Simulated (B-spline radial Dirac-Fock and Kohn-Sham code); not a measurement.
Form factor and incoherent scattering function of Th²⁺

System: Th²⁺, configuration [Rn] 5f1 6d1, inside a Watson sphere of charge -2 and radius 2.2 Å (a model of the Madelung potential; inside it an electron's potential energy is raised by 13.1 eV).

Model: Dirac-Fock densities. Program: a radial B-spline solver. f₀ is the Fourier transform of the spherical electron density, S the Waller-Hartree incoherent function, and s = sin θ/λ. The electron scattering factor follows from the Mott-Bethe formula f_e = 0.023934 Å⁻¹·(Z − f₀)/s².

| s (Å⁻¹) | f₀ | S | f_e (Å) |
| --- | --- | --- | --- |
| 0 | 88.000 | 0.000 | – |
| 0.05 | 86.824 | 1.293 | 30.401 |
| 0.1 | 83.777 | 4.098 | 14.894 |
| 0.15 | 79.712 | 7.198 | 10.944 |
| 0.2 | 75.308 | 10.221 | 8.791 |
| 0.25 | 71.006 | 13.131 | 7.274 |
| 0.3 | 67.020 | 15.897 | 6.111 |
| 0.35 | 63.398 | 18.444 | 5.197 |
| 0.4 | 60.106 | 20.737 | 4.472 |
| 0.45 | 57.081 | 22.824 | 3.891 |
| 0.5 | 54.270 | 24.783 | 3.421 |
| 0.6 | 49.169 | 28.513 | 2.715 |
| 0.7 | 44.686 | 32.038 | 2.213 |
| 0.8 | 40.783 | 35.315 | 1.841 |
| 0.9 | 37.394 | 38.315 | 1.554 |
| 1 | 34.426 | 41.014 | 1.330 |
| 1.1 | 31.786 | 43.409 | 1.151 |
| 1.2 | 29.402 | 45.533 | 1.007 |
| 1.4 | 25.250 | 49.200 | 0.791 |
| 1.6 | 21.844 | 52.404 | 0.637 |
| 1.8 | 19.165 | 55.324 | 0.523 |
| 2 | 17.142 | 58.021 | 0.436 |
| 2.5 | 14.014 | 63.861 | 0.291 |
| 3 | 11.980 | 68.323 | 0.207 |
| 3.5 | 10.124 | 71.570 | 0.156 |
| 4 | 8.441 | 73.999 | 0.122 |
| 5 | 6.113 | 77.492 | 0.080 |
| 6 | 4.980 | 79.920 | 0.057 |

f₀ starts at the number of electrons, 88, and has fallen to half at s ≈ 0.72 Å⁻¹. The sum of ⟨r²⟩ over the electrons is 66.67 bohr². For an ion f_e diverges as s goes to zero, because of the net charge.

Values without a named source are computed, but for edge energies of neutral atoms, which are taken from tables.
